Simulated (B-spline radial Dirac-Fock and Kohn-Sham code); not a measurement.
Level of theory: ΔSCF Dirac-Fock with Breit, self-energy and vacuum polarisation, finite nucleus, configuration average; a radial B-spline solver. Free neutral atoms.

Question: Order these X-ray lines by photon energy, lowest first.
A. Pu Lγ5
B. Am Lγ1
C. Cm Lβ6
D. Ac Lβ15
E. No Lγ2
F. Am Lγ3

Answer: D (15189.4 eV), C (17278.1 eV), A (20700.0 eV), B (22062.4 eV), F (22641.8 eV), E (27335.9 eV).

Values without a named source are computed, but for edge energies of neutral atoms, which are taken from tables.
